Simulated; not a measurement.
Values are calculated unless marked as measured or tabulated.
All-electron atom: Es III in [Rn] 5f11 (the NIST ground configuration).

Code: a radial shooting solver on a logarithmic mesh with Libxc functionals. Model: Dirac Kohn-Sham, LDA (Slater exchange, Perdew-Wang correlation), spin-unpolarised, spherical densities, point nucleus; open shells fill j = l - 1/2 first.

Energy parts (eV):
total: -924908.90
kinetic: 1189921.48
electron-nucleus: -2440250.39
Hartree: 339938.32
exchange-correlation: -14518.31

Orbitals (lengths in bohr, moments of r in powers of bohr; r(max) is where P^2 peaks):
orbital  occ.  eigenvalue (eV)       <r^4>    r(max)      <r^2>      <r>
1s1/2       2        -138885.7   1.305e-07  0.007039  0.0002106  0.01217
2s1/2       2        -26699.56  0.00001703   0.04318   0.003066  0.05023
2p1/2       2        -25797.09   9.524e-06   0.03012   0.002077  0.04025
2p3/2       4        -20245.16  0.00002061   0.04003   0.003235  0.05149
3s1/2       2        -6902.144   0.0006057    0.1225    0.01993   0.1314
3p1/2       2        -6493.673   0.0005071    0.1129    0.01777   0.1229
3p3/2       4        -5189.809   0.0008877    0.1324    0.02381   0.1430
3d3/2       4        -4565.351   0.0005506    0.1011    0.01769   0.1228
3d5/2       6        -4313.164   0.0006426    0.1062    0.01927   0.1285
4s1/2       2        -1839.766     0.01187    0.2717    0.09105   0.2837
4p1/2       2        -1652.351     0.01187    0.2670    0.09001   0.2809
4p3/2       4        -1299.759     0.01954    0.3041     0.1160   0.3196
4d3/2       4        -1008.663     0.01961    0.2907     0.1132   0.3134
4d5/2       6        -945.8277     0.02237    0.3010     0.1211   0.3245
4f5/2       6        -561.8484     0.02109    0.2513     0.1101   0.3077
4f7/2       8        -544.5056     0.02245    0.2557     0.1138   0.3130
5s1/2       2        -431.7871      0.1949    0.5534     0.3733   0.5776
5p1/2       2        -355.0835      0.2264    0.5653     0.3990   0.5958
5p3/2       4        -264.0500      0.3793    0.6397     0.5158   0.6776
5d3/2       4        -153.1742      0.5923    0.6784     0.6273   0.7429
5d5/2       6        -139.7233      0.6899    0.7019     0.6760   0.7712
6s1/2       2         -72.6426       4.839     1.164      1.829    1.278
6p1/2       2         -50.0776       7.906     1.264      2.295    1.427
6p3/2       4         -36.1531       16.15     1.484      3.263    1.701
5f5/2       6         -19.9505       5.568    0.8414      1.576    1.129
5f7/2       5         -18.1585       6.752    0.8597      1.710    1.172
7s1/2       0         -15.6939       191.5     2.885      11.51    3.214
6d3/2       0         -13.7948       96.40     2.071      7.563    2.559
6d5/2       0         -12.9957       116.7     2.186      8.346    2.690

The highest occupied level is 5f7/2 at -18.159 eV. Summed over all electrons, <r^2> = 53.43 bohr^2, which gives a Langevin (diamagnetic) susceptibility term of -42.3 x 10^-6 cm^3/mol.

The run behind this took 0.31 s of wall time on one thread (processor not recorded).
